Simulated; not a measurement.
Relaxation of [BeH2F]− (start shape: pyramidal, angles summing to 284°). Method: PBE/def2-TZVPD, restricted as run.

Input:
```yaml
crystal:
  periodic: [false, false, false]
  atoms:
    - { symbol: Be, position_ang: [0.0291, 0.0505, 0.5702] }
    - { symbol: H, position_ang: [1.1681, 0.0505, -0.1415] }
    - { symbol: H, position_ang: [-0.5403, 1.0368, -0.1415] }
    - { symbol: F, position_ang: [-0.6569, -1.1378, -0.2872] }
basis:
  gaussian: { orbitals: def2-TZVPD }
hamiltonian:
  xc: pbe
total_charge: -1
magnetization:
  spin_polarized: false
relax:
  f_tol: 0.004
  max_steps: 150
  escape_saddle: false
```

Output:

```
[...]
integrals: 0.01 GiB planned
456 factors; their error is unknown
mean field: 0.14 GiB planned
mean field evaluation 1: about -3101.5256 eV, gradient 1.5e2 eV
mean field evaluation 2: about -3033.7273 eV, gradient 2.5e2 eV
mean field evaluation 4: about -3142.1305 eV, gradient 3.4e1 eV
mean field evaluation 8: about -3148.5554 eV, gradient 2.1e-1 eV
mean field evaluation 16: about -3148.5501 eV, gradient 4.0e-5 eV
mean field -3148.55009321 eV, -115.7070817614 hartree, gradient 4.0e-5 eV, S^2 0.000000; 0 other end points of the search recorded, 0 dependent functions left out
the calculation of the forces begins
reference -3148.55014007 eV, -115.7070834836 hartree; 8, 8 occupied and 72, 72 virtual orbitals, 456 factors
relax step   1: F+E_penalty+E_count = -3148.55009321 eV  Δ(F+E_penalty+E_count) = +0.000e0 eV  max|allowed force component| = 3.477e0 eV/Å  Δτ_max = 0.0000 Å  (25 SCF iters, accepted)
these checks for a lower state are left out or cut short: starts, cluster_reference, orbital_swaps, neighbouring_geometries, increment
integrals: 0.01 GiB planned
456 factors; their error is unknown
mean field: 0.13 GiB planned
mean field -3149.92541662 eV, -115.7576239646 hartree, gradient 1.5e-5 eV, S^2 0.000000; 0 other end points of the search recorded, 0 dependent functions left out
the calculation of the forces begins
reference -3149.92546677 eV, -115.7576258076 hartree; 8, 8 occupied and 72, 72 virtual orbitals, 456 factors
relax step   2: F+E_penalty+E_count = -3149.92541662 eV  Δ(F+E_penalty+E_count) = -1.375e0 eV  max|allowed force component| = 2.974e0 eV/Å  Δτ_max = 0.1961 Å  (32 SCF iters, accepted)
these checks for a lower state are left out or cut short: starts, cluster_reference, orbital_swaps, neighbouring_geometries, increment
integrals: 0.01 GiB planned
456 factors; their error is unknown
mean field: 0.13 GiB planned
mean field evaluation 32: about -3150.5930 eV, gradient 1.9e-5 eV
mean field -3150.59295164 eV, -115.7821554240 hartree, gradient 1.9e-5 eV, S^2 0.000000; 0 other end points of the search recorded, 0 dependent functions left out
the calculation of the forces begins
reference -3150.59300312 eV, -115.7821573162 hartree; 8, 8 occupied and 72, 72 virtual orbitals, 456 factors
relax step   3: F+E_penalty+E_count = -3150.59295164 eV  Δ(F+E_penalty+E_count) = -6.675e-1 eV  max|allowed force component| = 1.483e0 eV/Å  Δτ_max = 0.1978 Å  (30 SCF iters, accepted)
these checks for a lower state are left out or cut short: starts, cluster_reference, orbital_swaps, neighbouring_geometries, increment
integrals: 0.01 GiB planned
456 factors; their error is unknown
mean field: 0.13 GiB planned
mean field -3150.75900180 eV, -115.7882576550 hartree, gradient 1.7e-5 eV, S^2 0.000000; 0 other end points of the search recorded, 0 dependent functions left out
the calculation of the forces begins
reference -3150.75905311 eV, -115.7882595406 hartree; 8, 8 occupied and 72, 72 virtual orbitals, 456 factors
relax step   4: F+E_penalty+E_count = -3150.75900180 eV  Δ(F+E_penalty+E_count) = -1.661e-1 eV  max|allowed force component| = 2.998e-1 eV/Å  Δτ_max = 0.1909 Å  (30 SCF iters, accepted)
these checks for a lower state are left out or cut short: starts, cluster_reference, orbital_swaps, neighbouring_geometries, increment
integrals: 0.01 GiB planned
456 factors; their error is unknown
mean field: 0.13 GiB planned
mean field -3150.76933350 eV, -115.7886373379 hartree, gradient 1.7e-5 eV, S^2 0.000000; 0 other end points of the search recorded, 0 dependent functions left out
the calculation of the forces begins
reference -3150.76938517 eV, -115.7886392368 hartree; 8, 8 occupied and 72, 72 virtual orbitals, 456 factors
relax step   5: F+E_penalty+E_count = -3150.76933350 eV  Δ(F+E_penalty+E_count) = -1.033e-2 eV  max|allowed force component| = 4.535e-2 eV/Å  Δτ_max = 0.0219 Å  (25 SCF iters, accepted)
these checks for a lower state are left out or cut short: starts, cluster_reference, orbital_swaps, neighbouring_geometries, increment
integrals: 0.01 GiB planned
456 factors; their error is unknown
mean field: 0.13 GiB planned
mean field -3150.76942925 eV, -115.7886408568 hartree, gradient 6.9e-6 eV, S^2 0.000000; 0 other end points of the search recorded, 0 dependent functions left out
the calculation of the forces begins
reference -3150.76948099 eV, -115.7886427581 hartree; 8, 8 occupied and 72, 72 virtual orbitals, 456 factors
relax step   6: F+E_penalty+E_count = -3150.76942925 eV  Δ(F+E_penalty+E_count) = -9.575e-5 eV  max|allowed force component| = 4.723e-3 eV/Å  Δτ_max = 0.0023 Å  (21 SCF iters, accepted)
these checks for a lower state are left out or cut short: starts, cluster_reference, orbital_swaps, neighbouring_geometries, increment
integrals: 0.01 GiB planned
456 factors; their error is unknown
mean field: 0.13 GiB planned
mean field -3150.76943084 eV, -115.7886409152 hartree, gradient 1.5e-5 eV, S^2 0.000000; 0 other end points of the search recorded, 0 dependent functions left out
the calculation of the forces begins
reference -3150.76948258 eV, -115.7886428164 hartree; 8, 8 occupied and 72, 72 virtual orbitals, 456 factors
relax step   7: F+E_penalty+E_count = -3150.76943084 eV  Δ(F+E_penalty+E_count) = -1.588e-6 eV  max|allowed force component| = 3.179e-4 eV/Å  Δτ_max = 0.0003 Å  (17 SCF iters, accepted)
integrals: 0.01 GiB planned
456 factors; their error is unknown
mean field: 0.13 GiB planned
mean field evaluation 64: about -3150.7631 eV, gradient 1.5e0 eV
mean field -3150.76943084 eV, -115.7886409152 hartree, gradient 1.5e-5 eV, S^2 0.000000; 1 other end points of the search recorded, 0 dependent functions left out
the calculation of the forces begins
reference -3150.76948258 eV, -115.7886428164 hartree; 8, 8 occupied and 72, 72 virtual orbitals, 456 factors
Total energy: -3150.76948258 eV, -115.7886428164 hartree
Atom 0 at     0.013623     0.023595     0.002170 Å, force    -0.000052    -0.000073    -0.000001 eV/Å
Atom 1 at     1.451602    -0.013068     0.057071 Å, force     0.000318     0.000016     0.000012 eV/Å
Atom 2 at    -0.737136     1.250581     0.057055 Å, force    -0.000140     0.000276     0.000012 eV/Å
Atom 3 at    -0.728089    -1.261108    -0.116296 Å, force    -0.000126    -0.000219    -0.000022 eV/Å
Dipole moment:    -0.358425    -0.620822    -0.057256 e Å
```

Vibrations at the relaxed geometry, end of the output:

```
these checks for a lower state are left out or cut short: stability, starts, cluster_reference, orbital_swaps, neighbouring_geometries, increment
integrals: 0.01 GiB planned
456 factors; their error is unknown
mean field: 0.13 GiB planned
mean field -3150.76942297 eV, -115.7886406258 hartree, gradient 1.6e-6 eV, S^2 0.000000; 0 other end points of the search recorded, 0 dependent functions left out
the calculation of the forces begins
reference -3150.76947470 eV, -115.7886425268 hartree; 8, 8 occupied and 72, 72 virtual orbitals, 456 factors
Total energy: -3150.76947899 eV, -115.7886426847 hartree
Atom 0 at     0.013623     0.023595     0.002170 Å, force    -0.000004    -0.000007     0.000044 eV/Å
Atom 1 at     1.451602    -0.013068     0.057071 Å, force     0.000312     0.000014    -0.000002 eV/Å
Atom 2 at    -0.737136     1.250581     0.057055 Å, force    -0.000144     0.000277    -0.000002 eV/Å
Atom 3 at    -0.728089    -1.261108    -0.116296 Å, force    -0.000164    -0.000284    -0.000040 eV/Å
Dipole moment:    -0.358426    -0.620823    -0.057256 e Å
Vibrations: 656.61 748.22 765.16 942.71 1610.14 1625.84 cm⁻¹, zero-point energy 0.393568 eV
```

Outcome: the intended bonds are there, in a shape that is trigonal planar; minimum. Bonds are judged by distance (1.2 times the sum of covalent radii, 1.32 for bridging hydrogen, 1.5 where pieces are held stiffly; atoms across a flat four-ring of two O, N, S or halogen bridges, and doubly bridged s-block atoms, are not joined).
